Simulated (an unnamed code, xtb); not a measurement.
## CH2NaOSn−: which of two structures lies lower

Structure X: a singlet given by its coordinates. Structure Y: a singlet given by its coordinates. Both are isolated ions in the gas phase, relaxed with PBE0-D3(BJ)/def2-SVPD.

X (Å):

```xyz
6

C    -3.3321   -0.4148    0.8165
Na   -2.5520   -2.6342   -0.1083
O    -4.1991   -1.3120    0.6665
Sn   -1.1577   -0.4731    1.2849
H    -3.7157    0.6437    0.7090
H    -1.3787   -2.2394    1.8099
```

Close contacts (Å): C1–Na2 2.53, C1–O3 1.26, C1–Sn4 2.23, Na2–O3 2.25, Na2–Sn4 2.92, C1–H5 1.13, Na2–H6 2.28, Sn4–H6 1.86.

Y (Å):

| atom | x (Å) | y (Å) | z (Å) |
| --- | --- | --- | --- |
| C | -0.3374 | 0.5535 | -0.0432 |
| Na | -2.2636 | 1.7066 | 1.2425 |
| O | -0.2532 | 1.7889 | 0.1385 |
| Sn | -1.0885 | -0.9995 | 1.3722 |
| H | 0.1155 | 0.1732 | -1.0054 |
| H | -1.6369 | -2.0036 | -0.0070 |

Close contacts (Å): C1–Na2 2.59, C1–O3 1.25, C1–Sn4 2.23, Na2–O3 2.30, Na2–Sn4 2.95, C1–H5 1.13, Sn4–H6 1.79.

Energies in hartree; the thermal terms are from PBE0-D3(BJ)/def2-SVPD harmonic frequencies (ideal gas, rigid rotor, one conformer each, 298.15 K, 1 atm) and include the zero-point energy:

|  | X | Y |
| --- | --- | --- |
| E, CCSD(T)/def2-SVPD | −489.455921 | −489.453004 |
| E, MP2/def2-SVPD | −489.408713 | −489.404507 |
| E, MP2/def2-TZVPPD | −490.048222 | −490.043748 |
| zero-point energy | 0.023127 | 0.022976 |
| H(298 K) − E | 0.029793 | 0.029944 |
| G(298 K) − E | −0.007551 | −0.008074 |

Question: Correct the CCSD(T) difference for the basis set by the MP2 change, then work out ΔE, ΔE₀, ΔH and ΔG for X → Y in kcal/mol (1 Eh = 627.51 kcal/mol) and the equilibrium ratio [Y]/[X].

Answer: 1. Differences Y − X: CCSD(T) +0.002917, MP2 in the small set +0.004206, MP2 in the large set +0.004474 Eh.
2. ΔE = +0.002917 + (+0.004474 − (+0.004206)) = +0.003185 Eh = +2.00 kcal/mol.
3. ΔE₀ = ΔE + ΔZPE = +0.003185 + (−0.000151) Eh = +1.90 kcal/mol.
4. ΔH = ΔE + (+0.000151) Eh = +2.09 kcal/mol.
5. ΔG = ΔE + (−0.000523) Eh = +1.67 kcal/mol, so ΔS = (ΔH − ΔG)/T = +5.9 J/(mol K).
6. kT = 0.9442 mEh, so K = [Y]/[X] = exp(−ΔG/kT) = exp(−2.82) ≈ 0.06.

Structure X is favoured at this temperature. An error of 1 kcal/mol in ΔG would change K by a factor of 5.4. Large T1 diagnostics make the coupled-cluster value less sure. Mirror images and further conformers aren't counted.

Other levels gave ΔE = +1.8 (PBE0-D3(BJ)/def2-SVPD); +0.5 (HF/def2-SVPD); +2.6 (MP2/def2-SVPD); +1.8 (CCSD(T)/def2-SVPD) kcal/mol. The correlated steps freeze 7 core orbitals; the filled d shell of Sn is correlated; the last core shell of Na is correlated, in a basis made for valence electrons. Atoms past krypton carry core potentials in the def2 sets, without spin–orbit terms. Programs: unnamed code.

Hardware: 14 runs behind this (inputs of 6 atoms), on 2 threads of Intel Xeon at 2.7 GHz. The unnamed code was a development build.
